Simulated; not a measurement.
`F[Si](F)([SiH3])[SiH3]` → `F[Si]F` + `[SiH3][SiH3]` at 298.15 K and 1 bar (silylene formation by 1,1-elimination).

Computed with an electronic-structure code on PBE0-D4/def2-TZVP structures; ΔE is electronic, products minus reactants. CCSD(T)/CBS adds triple-zeta CCSD(T) − MP2 to the extrapolated MP2 energy (def2 sets, frozen cores). This one scheme is used for every species.

```json
{"species": "`F[Si](F)([SiH3])[SiH3]`", "CCSD(T)/CBS energy (Eh)": "-1070.54606", "H − E (kJ/mol)": "173.6", "S (J/(mol·K))": "392.0"}
{"species": "`F[Si]F`", "CCSD(T)/CBS energy (Eh)": "-488.75686", "H − E (kJ/mol)": "23.6", "S (J/(mol·K))": "256.9"}
{"species": "`[SiH3][SiH3]`", "CCSD(T)/CBS energy (Eh)": "-581.74359", "H − E (kJ/mol)": "143.7", "S (J/(mol·K))": "274.2"}
```

H − E and S are ideal-gas, rigid-rotor, harmonic terms from PBE0-D4/def2-TZVP. 1 Eh = 2625.50 kJ/mol, R = 8.31446 J/(mol·K).

Task: By hand: ΔE, ΔH, ΔS and ΔG.

Result: ΔE = (-488.75686) + (-581.74359) − (-1070.54606) = 0.04561 Eh = 119.7 kJ/mol. Δ(H − E) = 23.6 + 143.7 − 173.6 = -6.3, so ΔH = 113.4 kJ/mol. ΔS = 256.9 + 274.2 − 392.0 = 139.1 J/(mol·K). ΔG = 113.4 − 298.15 × (139.1)/1000 = 71.9 kJ/mol.

Task: By hand: the equilibrium constant, and the temperature at which ΔG would vanish if ΔH and ΔS stayed fixed.

Result: log₁₀ K = −ΔG/(RT ln 10) = -12.6. ΔG = 0 at ΔH/ΔS = 815 K.

The number of gas molecules changes by +1, which sets the sign of ΔS. A doubt of 5 kJ/mol in ΔE shifts log₁₀ K by 0.9 here. These are equilibria of isolated gas molecules and say nothing of rates. Largest T1 diagnostic: 0.015 (customary marks: 0.02 for closed shells, 0.045 for open ones).

Wall times of runs on species here (3 to 11 atoms): PBE0-D4/def2-TZVP relaxation (3 runs), 4.4 to 20 s each; PBE0-D4/def2-TZVP vibrational analysis (3 runs), 4.3 s to 2.2 min each. They ran on 2 to 4 threads of AMD EPYC 7B13 (where recorded). Some hosts were shared with other jobs. The program was a development build.
